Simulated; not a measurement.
At3+, 82 electrons, occupied as [Xe] 4f14 5d9 6s2 6p3 (not the ground configuration). Calculated with a radial shooting solver on a logarithmic mesh with Libxc functionals: scalar-relativistic Kohn-Sham, BLYP, spin-unpolarised, spherical densities, finite nucleus; Fermi nuclear charge, rms radius 5.5391 fm.

Unscreened Slater integrals over Kohn-Sham orbitals (eV).

integral,value
"F0(6p,6p)",11.124
"F2(6p,6p)",6.1173
"F0(6p,6s)",12.094
"G1(6p,6s)",7.6327
"F0(6p,5d)",13.517
"F2(6p,5d)",4.5616
"G1(6p,5d)",1.5700
"G3(6p,5d)",1.4273
"F0(6p,5p)",13.880
"F2(6p,5p)",3.7311
"G0(6p,5p)",0.65453
"G2(6p,5p)",0.89913
"F0(6s,6s)",13.520
"F0(6s,5d)",15.877
"G2(6s,5d)",3.0867
"F0(6s,5p)",16.453
"G1(6s,5p)",1.3942
"F0(5d,5d)",22.343
"F2(5d,5d)",11.821
"F4(5d,5d)",7.9810
"F0(5d,5p)",24.462
"F2(5d,5p)",12.624
"G1(5d,5p)",15.565
"G3(5d,5p)",9.7600
"F0(5p,5p)",27.481
"F2(5p,5p)",14.853

Derived for the open shells (J is the average intra-shell exchange parameter used in DFT+U). 5d: Racah B = F2/49 - 5 F4/441 = 0.1508 eV, C = 35 F4/441 = 0.6334 eV, C/B = 4.20, F4/F2 = 0.675, J = (F2 + F4)/14 = 1.414 eV. 6p: J = F2/5 = 1.223 eV.

Time and hardware: the run behind this needed 0.16 s on one thread (processor not recorded).
